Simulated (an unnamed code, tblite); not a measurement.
Removing an electron: cis-Ru(CN)2(CO)4 (RuC₆N₂O₄). Charge 0, multiplicity 1. Geometry: PBE-D4/def2-SVP. The unnamed code, gas phase; energy differences of separate SCF runs; the oxidised species was run as a doublet alone.

```xyz
13

Ru   -0.039    0.051   -0.150
C     1.086   -1.476    0.645
N     1.736   -2.359    1.068
C    -1.138    1.545   -0.787
O    -1.787    2.427   -1.135
C    -0.452    0.658    1.771
N    -0.706    1.030    2.856
C     0.425   -0.625   -1.931
O     0.711   -1.040   -2.964
C    -1.560   -1.169    0.085
O    -2.418   -1.896    0.292
C     1.591    1.128    0.036
O     2.551    1.725    0.214
```

In the def2 sets Ru takes a core potential; there is no spin–orbit coupling. The xTB rows come from tblite. Single mean-field runs in def2-TZVP are fitted with def2-universal-jkfit.

| level | −HOMO (eV) | vertical IE (eV) | −LUMO (eV) | HOMO–LUMO gap (eV) |
| --- | --- | --- | --- | --- |
| GFN1-xTB | 13.12 | 15.73 | 9.90 | 3.21 |
| GFN2-xTB | 11.64 | 14.30 | 9.08 | 2.57 |
| PBE-D4/def2-TZVP | 7.51 | 10.07 | 3.76 | 3.75 |
| revPBE-D4/def2-TZVP | 7.42 | 10.01 | 3.64 | 3.77 |
| BLYP-D4/def2-TZVP | 7.36 | 9.94 | 3.65 | 3.70 |
| r2SCAN-D4/def2-TZVP | 7.78 | 10.21 | 3.63 | 4.15 |
| PBE0-D4/def2-TZVP | 8.76 | 10.42 | 2.76 | 6.00 |
| CAM-B3LYP-D4/def2-TZVP | 10.08 | 10.66 | 1.60 | 8.48 |

  Raw xTB energy differences between charge states are shifted by several eV; the methods need an empirical correction for them.

Cost (inputs of 13 atoms), wall time on AMD EPYC 7R13, for example: CAM-B3LYP-D4/def2-TZVP single point in the unnamed code (2 runs), 4.3 to 11 s each on one NVIDIA H100 GPU, with 2 threads. Each time covers all that its run computed. The hosts and some GPUs were shared, and the unnamed code was a development build.
